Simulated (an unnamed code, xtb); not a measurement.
Molecule: CH2NS, charge 0, multiplicity 2. It need not be the lowest isomer of its formula. SMILES: N[C]=S

Atoms: C1, N2, S3, H4, H5. Bonds: C1-N2, C1-S3, N2-H4, N2-H5.

Optimised bond lengths (Å) and angles (degrees) at several levels: GFN-FF with xtb; GFN2-xTB with xtb; HF/def2-TZVP with the unnamed code; SVWN5/def2-TZVP with the unnamed code; PBE/def2-TZVP with the unnamed code; B3LYP-D3(BJ)/def2-TZVP with the unnamed code; wB97X-V/def2-TZVP with the unnamed code.

| coordinate | GFN-FF | GFN2-xTB | HF/def2-TZVP | SVWN5/def2-TZVP | PBE/def2-TZVP | B3LYP-D3(BJ)/def2-TZVP | wB97X-V/def2-TZVP |
|---|---|---|---|---|---|---|---|
| C1-N2 | 1.300 | 1.307 | 1.303 | 1.305 | 1.319 | 1.313 | 1.315 |
| C1-S3 | 1.596 | 1.597 | 1.587 | 1.585 | 1.600 | 1.593 | 1.587 |
| N2-H4 | 1.018 | 1.009 | 0.992 | 1.018 | 1.015 | 1.007 | 1.007 |
| N2-H5 | 1.019 | 1.018 | 0.997 | 1.030 | 1.026 | 1.016 | 1.014 |
| N2-C1-S3 | 153.6 | 134.5 | 138.2 | 137.2 | 136.8 | 136.9 | 136.9 |
| C1-N2-H4 | 123.8 | 119.8 | 120.5 | 120.8 | 120.5 | 120.6 | 120.5 |
| C1-N2-H5 | 123.7 | 123.6 | 121.5 | 122.3 | 122.7 | 122.4 | 121.9 |
| H4-N2-H5 | 112.5 | 116.5 | 118.0 | 116.9 | 116.8 | 117.0 | 117.6 |
